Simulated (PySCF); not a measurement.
Job file and geometry (Å, from GFN2-xTB) of an NMR shielding run on `C=C([SiH2]OC(C)=S)S[SiH3]`, C4H10OS2Si2, PySCF, GIAO PBE0/pcSseg-1 NMR shielding, non-relativistic, gas phase; density fitting, a coarse starting grid and PySCF grid level 2 are the driver's defaults:

```
$ OMP_NUM_THREADS=1 python probes_run.py task.json out

{"job": {"kind": "nmr", "xc": "PBE0", "basis": "pcSseg-1"}, "charge": 0, "multiplicity": 1}
C      0.998124    -0.757717    -0.424730
C      1.040875     0.438607     0.148148
Si    -0.452323     1.488305     0.621937
O     -1.839636     0.861946    -0.040745
C     -2.520243    -0.197855     0.325462
C     -3.732129    -0.480777    -0.499741
S     -2.081938    -1.124092     1.589859
S      2.543128     1.289249     0.549864
Si     4.080143    -0.222778     0.551235
H      1.877046    -1.322022    -0.694734
H      0.050663    -1.223427    -0.641185
H     -0.562471     1.592474     2.070665
H     -0.482204     2.754361    -0.093972
H     -3.463374    -0.506460    -1.555381
H     -4.456660     0.322806    -0.365226
H     -4.178831    -1.424707    -0.202910
H      4.353308    -0.658439    -0.815166
H      3.613562    -1.323434     1.382750
H      5.203156     0.503211     1.116735
```

Problem. Write the output of this run.

Solution. 
```
coarse grid: 18128 points
cycle   1  E = -1608.0071811848  dE =  1.103e+00  |g| = 6.857e-01  |ddm| = 4.165e+00
cycle   2  E = -1607.9160617012  dE =  9.112e-02  |g| = 9.849e-01  |ddm| = 1.285e+00
cycle   3  E = -1608.1048130719  dE = -1.888e-01  |g| = 1.162e-01  |ddm| = 7.656e-01
cycle   4  E = -1608.1077508936  dE = -2.938e-03  |g| = 4.533e-02  |ddm| = 1.540e-01
cycle   5  E = -1608.1081406955  dE = -3.898e-04  |g| = 2.507e-02  |ddm| = 6.841e-02
cycle   6  E = -1608.1082970679  dE = -1.564e-04  |g| = 3.781e-03  |ddm| = 2.915e-02
cycle   7  E = -1608.1082998401  dE = -2.772e-06  |g| = 1.291e-03  |ddm| = 4.950e-03
final grid: 157104 points
cycle   8  E = -1608.1759752150  dE = -2.573e-05  |g| = 1.219e-02  |ddm| = 3.221e-02
cycle   9  E = -1608.1759347027  dE =  4.051e-05  |g| = 1.789e-02  |ddm| = 2.504e-02
cycle  10  E = -1608.1760072196  dE = -7.252e-05  |g| = 1.716e-03  |ddm| = 1.641e-02
cycle  11  E = -1608.1760079056  dE = -6.860e-07  |g| = 5.177e-04  |ddm| = 2.090e-03
cycle  12  E = -1608.1760079651  dE = -5.954e-08  |g| = 1.635e-04  |ddm| = 6.488e-04
cycle  13  E = -1608.1760079712  dE = -6.141e-09  |g| = 4.468e-05  |ddm| = 2.011e-04
cycle  14  E = -1608.1760079717  dE = -4.607e-10  |g| = 1.453e-05  |ddm| = 6.734e-05
converged SCF energy = -1608.1760079717

GIAO shielding tensors (ppm)
atom      isotropic    diamagn.    paramagn.     s11        s22        s33       span
  0 C       52.813     257.482    -204.669    -59.759     59.452    158.745    218.504
  1 C       43.010     266.854    -223.845    -60.869     32.762    157.135    218.004
  2 Si     390.732     882.135    -491.403    369.653    376.129    426.413     56.761
  3 O       67.729     402.579    -334.850   -133.928     90.996    246.119    380.047
  4 C      -47.836     255.128    -302.965   -239.023      3.076     92.438    331.461
  5 C      149.127     247.803     -98.676    123.020    135.241    189.121     66.102
  6 S        5.739    1060.321   -1054.582   -465.500    -65.953    548.670   1014.171
  7 S      604.720    1058.618    -453.898    394.176    553.858    866.126    471.950
  8 Si     411.057     879.975    -468.919    366.116    412.000    455.055     88.939
  9 H       25.768      34.988      -9.220     23.067     24.063     30.174      7.107
 10 H       25.630      36.262     -10.631     22.505     25.574     28.812      6.307
 11 H       26.145      30.030      -3.885     22.819     25.880     29.735      6.916
 12 H       26.898      30.525      -3.627     22.388     26.589     31.716      9.328
 13 H       28.986      29.540      -0.554     25.374     27.958     33.625      8.251
 14 H       28.817      26.027       2.790     25.409     27.268     33.774      8.365
 15 H       28.596      28.135       0.461     24.219     29.269     32.301      8.082
 16 H       26.955      29.506      -2.551     23.157     24.767     32.943      9.786
 17 H       27.147      29.683      -2.536     23.281     25.666     32.493      9.211
 18 H       27.232      28.085      -0.852     23.508     25.083     33.106      9.599
```

Problem. Turn these shieldings into chemical shifts. δ = σ(ref) − σ, references computed at the same level: TMS for ¹³C (σ = 186.93 ppm), ²⁹Si (σ = 349.16 ppm), ¹H (σ = 31.72 ppm); ¹⁷O (σ = 336.08 ppm) vs H2O; ³³S (σ = 503.73 ppm) vs CS2.

Solution. Averaging equivalent atoms: C 4: 234.8; C 1: 143.9; C 0: 134.1; C 5: 37.8; Si 2: -41.6; Si 8: -61.9; O 3: 268.4; S 6: 498; S 7: -101; H 10: 6.09; H 9: 5.95; H 11/12: 5.20; H 16/17/18: 4.61; H 13/14/15: 2.92 ppm. Unscaled 17O shifts of doubly bonded oxygen tend to come out too high, by tens of ppm or more. Experimental scales use liquid or dissolved standards, which lie at an offset from isolated H2O (liquid H2O: subtract about 36 ppm).

Size and cost of the density-fitted run: 231 basis functions, 110 s wall time on 1 thread of an Arm Neoverse N1, shared host; peak memory 1.1 GiB.
